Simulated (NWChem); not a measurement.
Molecule: CH$_{7}$BO; SMILES of its parts CB.O

```xyz
10

B      0.7176     0.1568     0.0251
H      1.3983    -0.0621    -0.9468
H      1.2765    -0.0221     1.0862
C     -0.3093     1.3740    -0.0523
H     -1.0166     1.4233     0.7903
H     -0.8935     1.3965    -0.9817
H      0.2624     2.3128    -0.0173
O     -0.3247    -1.2872    -0.0369
H     -0.8770    -1.2636     0.7642
H      0.2743    -2.0462     0.0703
```
Atoms are numbered in this order, from 1.

Program: NWChem. Geometry optimised at B3LYP/6-31G*; all other runs use it. Pople sets run with spherical d functions. Vzz has the sign of the potential's second derivative.

| quantity | level | value |
|---|---|---|
| Vzz B1 (a.u.) | PBE/def2-SVP | 0.391 |
| highest occupied level (eV) | N12/def2-SVP | -6.16 |
| vertical, lowest excitation, singlet (eV) | LDA (Slater exchange, VWN5)/6-31+G*, full TDDFT | 4.94 |
| charge (e), Mulliken C4 | Hartree-Fock/6-31G* | ___ |
| dipole (D) | B3LYP/6-31G* | ___ |
| highest harmonic frequency (cm⁻¹) | B3LYP/6-31G* | ___ |

Question: Some entries are withheld; supply them.

Answer: 
- charge (e), Mulliken C4, value: -0.67
- dipole (D), value: 4.00
- highest harmonic frequency (cm⁻¹), value: 3797
